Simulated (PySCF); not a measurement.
Spectroscopy problems

PySCF calculation with geometry from GFN2-xTB and shieldings: GIAO PBE0/pcSseg-1; equivalent nuclei averaged, one conformer, non-relativistic Hamiltonian, gas phase.

References, each an isolated molecule treated in the same way: ¹H (σ = 31.72 ppm) and ¹³C (σ = 186.93 ppm) against TMS. Where no couplings were computed, multiplicities follow the n + 1 count of equivalent neighbours, and m marks all less simple cases (inequivalent or close neighbours, rings, F or P nearby). Shifts are as computed. Against solution values, carbons near 30 ppm lie about +3 ppm off and those near 130 ppm about +5 ppm; carbons on Cl a further +6 ppm (rms about the fit 2.1 ppm; single classes can miss by 10 ppm). Of 1328 compounds with measured shifts, 309 miss one by over three times the rms of a fit or turn the order of signals round; such compounds aren't used in these exercises. Signals without a measured value on file couldn't be tested in this way; 1H shifts scatter by 0.2 ppm about their fit, and single ones miss by 0.5 ppm. Carbons bonded to Cl come out too deshielded.

(1) C5H8Cl2. ¹H NMR (300 MHz, computed): δ 5.87 (t, 1H), 5.35 (m, 1H), 5.35 (m, 1H), 2.76 (d, 2H), 1.77 (s, 3H). ¹³C{¹H} NMR (computed): δ 147.6 (C), 125.1 (CH2), 85.4 (CH), 58.1 (CH2), 23.4 (CH3). Give a structure.

(2) C5H7ClO. ¹H NMR (500 MHz, computed): δ 2.47 (sept, 1H), 1.28 (d, 6H). ¹³C{¹H} NMR (computed): δ 218.6, 68.5, 32.6, 23.2. Identify the compound.

(3) C5H9Cl. ¹H NMR (600 MHz, computed): δ 6.27 (d, 1H), 5.83 (m, 1H), 2.49 (m, 2H), 1.46 (m, 2H), 0.96 (t, 3H). ¹³C{¹H} NMR (computed): δ 141.0 (CH), 132.5 (CH), 32.8 (CH2), 25.4 (CH2), 14.8 (CH3). Give a structure.

(4) C5H7ClO. ¹H NMR (600 MHz, computed): δ 6.74 (br s, 1H), 6.50 (br s, 1H), 4.43 (s, 2H), 2.47 (s, 3H). ¹³C{¹H} NMR (computed): δ 202.0, 150.9, 133.9, 51.5, 28.5. Give a structure.

Results:

(1) SMILES C(CC(=C)C)(Cl)Cl. The formula gives 1 degree of unsaturation (no ring in the answer). 5 carbon signals for 5 carbons: no two carbons are equivalent. Carbon types of the structure: 1 × C, 1 × CH, 2 × CH2, 1 × CH3, which accounts for all hydrogens. δC 147.6: fully substituted alkene carbon; as expected for a trigonal carbon in a double bond. δC 125.1: terminal =CH2 carbon; as expected for a trigonal carbon in a double bond. δC 85.4: sp3 CH bonded to 2 Cl; 2 electronegative neighbours deshield it. δH 5.87: hydrogen on an sp3 CH bonded to 2 Cl; its carbon carries Cl, hence the downfield position.

The data come from this structure; uniqueness wasn't tested.

(2) SMILES CC(C)C(Cl)=C=O. Rings plus π bonds: 2 (no ring in the answer). 4 carbon signals for 5 carbons: some carbons are equivalent by symmetry or fast rotation. Carbon types of the structure: 2 × C, 1 × CH, 2 × CH3, which accounts for all hydrogens. δC 218.6: central carbon of a ketene. δC 68.5: terminal carbon of a ketene. δC 32.6: allylic sp3 CH; a saturated carbon with 3 carbon neighbours and no heteroatom attached. δH 2.47: hydrogen on an allylic sp3 CH; allylic position.

This is the structure that produced the data.

(3) SMILES CCC/C=C\Cl. The formula gives 1 degree of unsaturation (no ring in the answer). 5 carbon signals for 5 carbons: no two carbons are equivalent. Carbon types of the structure: 2 × CH, 2 × CH2, 1 × CH3, which accounts for all hydrogens. δC 141.0, 132.5: alkene CH; the olefinic region. δC 32.8: allylic sp3 CH2; aliphatic region, no heteroatom directly attached. δH 2.49: hydrogen on an allylic sp3 CH2; allylic position. δH 0.96: hydrogen on a methyl carbon; far from electronegative atoms and π systems.

The data come from this structure; uniqueness wasn't tested.

(4) `CC(C(=C)CCl)=O`. The formula gives 2 degrees of unsaturation (no ring in the answer). 5 carbon signals for 5 carbons: no two carbons are equivalent. Carbon types of the structure: 2 × C, 2 × CH2, 1 × CH3, which accounts for all hydrogens. δC 202.0: ketone carbonyl carbon; low-lying n→π* states of the double bond to the heteroatom give a large paramagnetic term (-262 ppm). δC 150.9: α carbon of a C=C–C=O unit; an sp2 carbon of a C=C bond. δC 133.9: β carbon of a C=C–C=O unit; conjugation with the carbonyl draws π density from the β position. δH 2.47: hydrogen on a methyl carbon α to a carbonyl; α to C=O.

The shifts were computed for this structure.

Cost: 4 timed runs behind this (PBE0/pcSseg-1 NMR shielding; inputs of 14 to 15 atoms) took 16 to 30 s of wall time each, on one thread of various Arm Neoverse and Intel Xeon processors (where recorded). Some hosts were shared, so the times are rough.
